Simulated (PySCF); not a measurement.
Isomers of C4H13NO2Si2.

All values: PBE0/pcSseg-1 (PySCF) at GFN2-xTB geometries, gas phase, one conformer each.

Question: Rank by the lowest Hirshfeld charge on any atom, lowest value first.
A. `[CH3:1][Si@@H:2]([SiH3:3])[CH2:4][O:5][CH2:6][C:7]([NH2:8])=[O:9]` with C1–Si2–C4–O5 -79°, Si2–C4–O5–C6 -178°, C4–O5–C6–C7 76°, O5–C6–C7–N8 29°, C6–C7–N8–H 179° and -1°
B. `[CH2:1]=[C:2]([CH2:3][Si@@H:4]([OH:5])[NH:6][SiH3:7])[O:8][CH3:9]` with C1–C2–C3–Si4 114°, C2–C3–Si4–O5 59°, C3–Si4–O5–H -25°, C3–Si4–N6–Si7 51°, C1–C2–O8–C9 1°
C. `[CH3:1][C:2](=[O:3])[CH2:4][CH2:5][Si@H:6]([NH2:7])[O:8][SiH3:9]` with C1–C2–C4–C5 58°, C2–C4–C5–Si6 174°, C4–C5–Si6–N7 -74°, C5–Si6–N7–H 50° and -169°, C5–Si6–O8–Si9 140°
D. `[CH3:1][SiH2:2][NH:3][C:4](=[O:5])[C@@H:6]([CH3:7])[O:8][SiH3:9]` with C1–Si2–N3–C4 -179°, Si2–N3–C4–O5 0°, N3–C4–C6–C7 76°, C4–C6–O8–Si9 -21°
E. `[CH3:1][C@H:2]([CH:3]=[O:4])[O:5][SiH2:6][N:7]([CH3:8])[SiH3:9]` with C1–C2–C3–O4 -117°, C1–C2–O5–Si6 108°, C2–O5–Si6–N7 -173°, O5–Si6–N7–C8 35°

Answer: B (-0.335 e), C (-0.319 e), A (-0.305 e), E (-0.270 e), D (-0.217 e).

Question: Rank by the highest Hirshfeld charge on any atom, lowest value first.
A. `[CH3:1][SiH2:2][O:3][Si@@H:4]([OH:5])[C@H:6]1[CH2:7][CH2:8][NH:9]1` with C1–Si2–O3–Si4 -34°, Si2–O3–Si4–O5 75°, O3–Si4–O5–H 60°, O3–Si4–C6–C7 73°, Si4–C6–C7–C8 102°, C6–C7–C8–N9 15°, C7–C8–N9–C6 -15°, Si4–C6–N9–C8 -102°
B. `[CH3:1][CH2:2][O:3][CH2:4][C:5](=[O:6])[Si@H:7]([NH2:8])[SiH3:9]` with C1–C2–O3–C4 -179°, C2–O3–C4–C5 -172°, O3–C4–C5–O6 -173°, C4–C5–Si7–N8 -176°, C5–Si7–N8–H -82° and 55°
C. `[CH3:1][SiH2:2][NH:3][C:4](=[O:5])[C@@H:6]([CH3:7])[O:8][SiH3:9]` with C1–Si2–N3–C4 -179°, Si2–N3–C4–O5 0°, N3–C4–C6–C7 76°, C4–C6–O8–Si9 -21°
D. `[CH2:1]=[C:2]([CH2:3][Si@@H:4]([OH:5])[NH:6][SiH3:7])[O:8][CH3:9]` with C1–C2–C3–Si4 114°, C2–C3–Si4–O5 59°, C3–Si4–O5–H -25°, C3–Si4–N6–Si7 51°, C1–C2–O8–C9 1°
E. `[CH3:1][C@H:2]([CH:3]=[O:4])[O:5][SiH2:6][N:7]([CH3:8])[SiH3:9]` with C1–C2–C3–O4 -117°, C1–C2–O5–Si6 108°, C2–O5–Si6–N7 -173°, O5–Si6–N7–C8 35°

Answer: B (+0.279 e), E (+0.373 e), C (+0.386 e), D (+0.436 e), A (+0.452 e).

Question: Rank by HOMO energy, highest first.
A. `[CH3:1][Si@@H:2]([SiH3:3])[CH2:4][O:5][CH2:6][C:7]([NH2:8])=[O:9]` with C1–Si2–C4–O5 -79°, Si2–C4–O5–C6 -178°, C4–O5–C6–C7 76°, O5–C6–C7–N8 29°, C6–C7–N8–H 179° and -1°
B. `[CH3:1][SiH2:2][O:3][Si@@H:4]([OH:5])[C@H:6]1[CH2:7][CH2:8][NH:9]1` with C1–Si2–O3–Si4 -34°, Si2–O3–Si4–O5 75°, O3–Si4–O5–H 60°, O3–Si4–C6–C7 73°, Si4–C6–C7–C8 102°, C6–C7–C8–N9 15°, C7–C8–N9–C6 -15°, Si4–C6–N9–C8 -102°
C. `[CH3:1][C@H:2]([CH:3]=[O:4])[O:5][SiH2:6][N:7]([CH3:8])[SiH3:9]` with C1–C2–C3–O4 -117°, C1–C2–O5–Si6 108°, C2–O5–Si6–N7 -173°, O5–Si6–N7–C8 35°
D. `[CH3:1][C:2](=[O:3])[CH2:4][CH2:5][Si@H:6]([NH2:7])[O:8][SiH3:9]` with C1–C2–C4–C5 58°, C2–C4–C5–Si6 174°, C4–C5–Si6–N7 -74°, C5–Si6–N7–H 50° and -169°, C5–Si6–O8–Si9 140°
E. `[CH2:1]=[C:2]([CH2:3][Si@@H:4]([OH:5])[NH:6][SiH3:7])[O:8][CH3:9]` with C1–C2–C3–Si4 114°, C2–C3–Si4–O5 59°, C3–Si4–O5–H -25°, C3–Si4–N6–Si7 51°, C1–C2–O8–C9 1°
F. `[CH3:1][SiH2:2][NH:3][C:4](=[O:5])[C@@H:6]([CH3:7])[O:8][SiH3:9]` with C1–Si2–N3–C4 -179°, Si2–N3–C4–O5 0°, N3–C4–C6–C7 76°, C4–C6–O8–Si9 -21°

Answer: B (-6.06 eV), C (-6.49 eV), E (-6.70 eV), D (-6.99 eV), A (-7.14 eV), F (-7.63 eV).

All values together:

```
                       SMILES  μ (D)  HOMO (eV)  LUMO (eV)  lowest IAO charge (e)  highest IAO charge (e)  lowest Hirshfeld charge (e)  highest Hirshfeld charge (e)
 CCO[Si@@H](O)[C@H]1C[SiH2]N1   0.64      -6.27       0.05             -0.800 (O)             +1.318 (Si)                   -0.310 (O)                   +0.443 (Si)
     CC(=O)CC[Si@H](N)O[SiH3]   2.57      -6.99      -0.29             -0.886 (O)             +1.260 (Si)                   -0.319 (N)                   +0.448 (Si)
    C[Si@@H]([SiH3])COCC(N)=O   2.99      -7.14       0.03             -0.702 (C)             +0.642 (Si)                   -0.305 (O)                   +0.287 (Si)
     CCOCC(=O)[Si@H](N)[SiH3]   2.38      -6.44      -1.17             -0.835 (N)             +0.698 (Si)                   -0.322 (N)                   +0.279 (Si)
C[SiH2]NC(=O)[C@@H](C)O[SiH3]   5.08      -7.63       0.00             -0.734 (C)             +0.908 (Si)                 -0.217 (C/O)                   +0.386 (Si)
    C=C(C[Si@@H](O)N[SiH3])OC   1.91      -6.70       0.49             -0.961 (N)             +1.270 (Si)                   -0.335 (N)                   +0.436 (Si)
 C[SiH2]O[Si@@H](O)[C@H]1CCN1   1.43      -6.06       0.77             -0.885 (O)             +1.297 (Si)                   -0.310 (O)                   +0.452 (Si)
 C[C@H](C=O)O[SiH2]N(C)[SiH3]   4.05      -6.49      -1.30             -0.790 (N)             +1.086 (Si)                   -0.270 (N)                   +0.373 (Si)
```

Conformers: `[CH3:1][CH2:2][O:3][Si@@H:4]([OH:5])[C@H:6]1[CH2:7][SiH2:8][NH:9]1` with C1–C2–O3–Si4 -173°, C2–O3–Si4–O5 52°, O3–Si4–O5–H 159°, O3–Si4–C6–C7 175°, Si4–C6–C7–Si8 111°, C6–C7–Si8–N9 6°, C7–Si8–N9–C6 -7°, Si4–C6–N9–Si8 -110°; `[CH3:1][C:2](=[O:3])[CH2:4][CH2:5][Si@H:6]([NH2:7])[O:8][SiH3:9]` with C1–C2–C4–C5 58°, C2–C4–C5–Si6 174°, C4–C5–Si6–N7 -74°, C5–Si6–N7–H 50° and -169°, C5–Si6–O8–Si9 140°; `[CH3:1][Si@@H:2]([SiH3:3])[CH2:4][O:5][CH2:6][C:7]([NH2:8])=[O:9]` with C1–Si2–C4–O5 -79°, Si2–C4–O5–C6 -178°, C4–O5–C6–C7 76°, O5–C6–C7–N8 29°, C6–C7–N8–H 179° and -1°; `[CH3:1][CH2:2][O:3][CH2:4][C:5](=[O:6])[Si@H:7]([NH2:8])[SiH3:9]` with C1–C2–O3–C4 -179°, C2–O3–C4–C5 -172°, O3–C4–C5–O6 -173°, C4–C5–Si7–N8 -176°, C5–Si7–N8–H -82° and 55°; `[CH3:1][SiH2:2][NH:3][C:4](=[O:5])[C@@H:6]([CH3:7])[O:8][SiH3:9]` with C1–Si2–N3–C4 -179°, Si2–N3–C4–O5 0°, N3–C4–C6–C7 76°, C4–C6–O8–Si9 -21°; `[CH2:1]=[C:2]([CH2:3][Si@@H:4]([OH:5])[NH:6][SiH3:7])[O:8][CH3:9]` with C1–C2–C3–Si4 114°, C2–C3–Si4–O5 59°, C3–Si4–O5–H -25°, C3–Si4–N6–Si7 51°, C1–C2–O8–C9 1°; `[CH3:1][SiH2:2][O:3][Si@@H:4]([OH:5])[C@H:6]1[CH2:7][CH2:8][NH:9]1` with C1–Si2–O3–Si4 -34°, Si2–O3–Si4–O5 75°, O3–Si4–O5–H 60°, O3–Si4–C6–C7 73°, Si4–C6–C7–C8 102°, C6–C7–C8–N9 15°, C7–C8–N9–C6 -15°, Si4–C6–N9–C8 -102°; `[CH3:1][C@H:2]([CH:3]=[O:4])[O:5][SiH2:6][N:7]([CH3:8])[SiH3:9]` with C1–C2–C3–O4 -117°, C1–C2–O5–Si6 108°, C2–O5–Si6–N7 -173°, O5–Si6–N7–C8 35°.

Cost: 8 timed runs behind this (PBE0/pcSseg-1 NMR shielding; inputs of 22 atoms) took 58 to 98 s of wall time each (median 89 s), on one thread of various AMD EPYC, Arm Neoverse and Intel Xeon processors. The hosts were shared with other jobs, which can slow a run.
